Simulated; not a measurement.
A set of 12 reactions (redistribution), with CCSD(T)/CBS values in kJ/mol:

```csv
reaction,ΔE
`O[SiH2][NH][GeH3]` + `NC(F)[SiH3]` → `NC(F)[SiH2]O` + `[SiH3][NH][GeH3]`,22.8
`C[Se][SnH]([Cl])[Cl]` + `C[S][GeH]([F])[F]` → `[Cl][SnH]([Cl])[SeH]` + `C[S][Ge]([CH3])([F])[F]`,-50.7
`S[SiH2][CH2][GeH3]` + `C#C[SiH2]N` → `C#C[SiH2][GeH3]` + `NC[SiH2]S`,124.1
`O[SiH](Cl)[GeH2][Cl]` + `C[SiH2]Br` → `Cl[SiH2][GeH2][Cl]` + `C[SiH](O)Br`,-1.9
`C[O][Mo](=[O])(=[S])[Cl]` + `[NH]=[Nb]([NH2])([OH])[F]` → `C[O][Mo](=[O])([OH])=[S]` + `[NH]=[Nb]([NH2])([F])[Cl]`,7.1
`[NH2][Zn][B](F)Cl` + `O[SiH2]OCF` → `[NH2][Zn][O]CF` + `O[SiH2]B(F)Cl`,67.6
`[GaH2][SiH]1OCS1` + `[AsH3]` → `C1O[SiH2]S1` + `[GaH2][AsH2]`,-54.1
`[F][Sn]([SH])([Cl])[Cl]` + `OB(S)Cl` → `[F][Sn]([Cl])([Cl])[Cl]` + `OB(S)S`,10.5
`BCS[SiH2]C` + `F[SiH2]S[SiH2]F` → `C[SiH2]S[SiH2]F` + `BCS[SiH2]F`,-6.5
`N=C[SiH2][GeH2][F]` + `C[Se]C` → `C[SiH2][GeH2][F]` + `C[Se]C=N`,-36.0
`N=C[Si](N)(O)F` + `[OH][GeH2][SiH2][SiH3]` → `N=C[Si](O)(F)[SiH3]` + `N[SiH2][GeH2][OH]`,52.0
`[CH3][SnH2][NH][SiH3]` + `B[CH2][AlH][OH]` → `[BH2][SnH2][CH3]` + `[OH][AlH][CH2]N[SiH3]`,165.8
```

Calculated with an electronic-structure code (gas phase, PBE0-D4/def2-TZVP geometries, no zero-point term in ΔE). CCSD(T)/CBS adds triple-zeta CCSD(T) − MP2 to the extrapolated MP2 energy (def2 sets, frozen cores). This one scheme is used for every species. DFT in def2-TZVPP. B3LYP here is the variant with VWN-RPA as its local correlation; programs differ in this. def2 core potentials past Kr. For As, Br, Ga, Ge, Mo, Nb, Se, Sn outer-core shells are correlated without core-valence functions, which leaves a few kJ/mol of doubt a bond. Scalar relativity is left out up to krypton. One conformer a species, not always the lowest.

Q: Give the mean, mean absolute and largest difference (level minus CCSD(T)/CBS, kJ/mol) for: r2SCAN-D4, B3LYP-D4, ωB97X-V, ωB97M-V, B2PLYP, PBE, r2SCAN, B3LYP, HF/def2-TZVPP, SCS-MP2/def2-TZVPP, CCSD/def2-TZVPP, CCSD(T)/def2-TZVPP, HF/def2-QZVPP, MP2/def2-QZVPP. (Best estimate.)

A: Computed: 
```
             level  mean  mean absolute  largest
         r2SCAN-D4  -1.6            3.2    -11.5
          B3LYP-D4  -0.8            3.9    -10.0
           ωB97X-V  -2.3            2.9     -8.3
           ωB97M-V  -0.3            2.4      9.4
            B2PLYP  -0.5            2.0      5.7
               PBE  -3.4            6.1    -26.5
            r2SCAN  -1.8            3.1    -11.8
             B3LYP  -2.1            4.0    -14.8
     HF/def2-TZVPP  -2.3            3.5    -10.2
SCS-MP2/def2-TZVPP   1.1            2.8      6.4
   CCSD/def2-TZVPP  -0.7            1.5     -4.7
CCSD(T)/def2-TZVPP  -0.3            0.9     -3.1
     HF/def2-QZVPP  -2.2            3.3    -10.0
    MP2/def2-QZVPP   2.2            4.3     10.7
```

The largest T1 diagnostic in the set is 0.024, for `C[O][Mo](=[O])([OH])=[S]` (customary mark 0.02).

CCSD(T)/CBS is a level of theory with its own doubt, and the functionals carry their triple-zeta basis error, so these figures describe this set and don't rank the functionals.

Wall-clock times of runs on species here (4 to 14 atoms): PBE0-D4/def2-TZVPP single point (48 runs), 0.35 to 9.5 s each on 2 to 4 threads, plus one NVIDIA H100 GPU for 2 of the runs; r2SCAN-D4/def2-TZVPP single point (48 runs), 0.65 to 11 s each on 2 to 4 threads, plus one NVIDIA H100 GPU for 2 of the runs; B97M-V/def2-TZVPP single point (40 runs), 1 to 18 s each on 2 to 4 threads, plus one NVIDIA H100 GPU for one of the runs; MP2/def2-QZVPP single point (44 runs), 5.5 to 38 s each on 2 to 4 threads, plus one NVIDIA H100 GPU for 3 of the runs; CCSD(T)/def2-QZVPP single point (2 runs), 6 s to 2.5 min each on 2 threads, plus one NVIDIA H100 GPU for one of the runs; PBE0-D4/def2-TZVP vibrational analysis (40 runs), 4.7 s to 4.6 min each on 2 to 4 threads, plus one NVIDIA H100 GPU for 3 of the runs. They ran on various AMD EPYC, Arm Neoverse and Intel Xeon processors (where recorded). Some hosts and some GPUs were shared, and the program was a development build.
